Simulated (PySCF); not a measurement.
**Electron correlation in Co⁺ (cobalt, charge +1)**

[Ar] 3d7 4s1, high-spin 5F determinant (an excited configuration). All numbers are calculated (PySCF 2.14, scalar relativity by spin-free X2C-1e, in x2c-TZVPPall). Frozen: [Ne]; 16 electrons correlated.

```
  level  correlation energy (mhartree)
   CCSD                        -520.46
    (T)                         -10.08
CCSD(T)                        -530.54
```

Diagnostics: T1 = 0.011, D1 = 0.0330, largest double amplitude 0.021.

Cost of the coupled-cluster step: of the order of 11 core-seconds, for 16 correlated electrons.

Iterations:

```
CC2 = 0
CCSD nocc = (np.int64(10), np.int64(6)), nmo = (59, 59)
frozen orbitals [[0, 1, 2, 3, 4], [0, 1, 2, 3, 4]]
max_cycle = 100
direct = 0
conv_tol = 1e-08
conv_tol_normt = 1e-06
diis_space = 8
diis_start_cycle = 0
Init t2, MP2 energy = -0.536074966468477
Init E_corr(UCCSD) = -0.53607496647038
cycle = 1  E_corr(UCCSD) = -0.507094477646893  dE = 0.0289804888  norm(t1,t2) = 0.0718515
cycle = 2  E_corr(UCCSD) = -0.521571997235819  dE = -0.0144775196  norm(t1,t2) = 0.0240876
cycle = 3  E_corr(UCCSD) = -0.51986056577353  dE = 0.00171143146  norm(t1,t2) = 0.0127101
cycle = 4  E_corr(UCCSD) = -0.520324714818904  dE = -0.000464149045  norm(t1,t2) = 0.00360481
cycle = 5  E_corr(UCCSD) = -0.520487205779505  dE = -0.000162490961  norm(t1,t2) = 0.00087931
cycle = 6  E_corr(UCCSD) = -0.520459989469331  dE = 2.72163102e-05  norm(t1,t2) = 0.000376937
cycle = 7  E_corr(UCCSD) = -0.520451050670017  dE = 8.93879931e-06  norm(t1,t2) = 0.000108414
cycle = 8  E_corr(UCCSD) = -0.520460788521199  dE = -9.73785118e-06  norm(t1,t2) = 3.40587e-05
cycle = 9  E_corr(UCCSD) = -0.520460780683529  dE = 7.83766929e-09  norm(t1,t2) = 8.55641e-06
cycle = 10  E_corr(UCCSD) = -0.520460085467919  dE = 6.95215611e-07  norm(t1,t2) = 3.15749e-06
cycle = 11  E_corr(UCCSD) = -0.520460149108618  dE = -6.36406994e-08  norm(t1,t2) = 8.89948e-07
cycle = 12  E_corr(UCCSD) = -0.520460161136288  dE = -1.202767e-08  norm(t1,t2) = 2.63477e-07
cycle = 13  E_corr(UCCSD) = -0.520460160342578  dE = 7.9371032e-10  norm(t1,t2) = 9.72185e-08
UCCSD converged
E(UCCSD) = -1392.142619173912  E_corr = -0.5204601603425778
UCCSD(T) correction = -0.0100816197613488
```

This basis was not built for core-valence correlation, so the inner-shell part is incomplete.
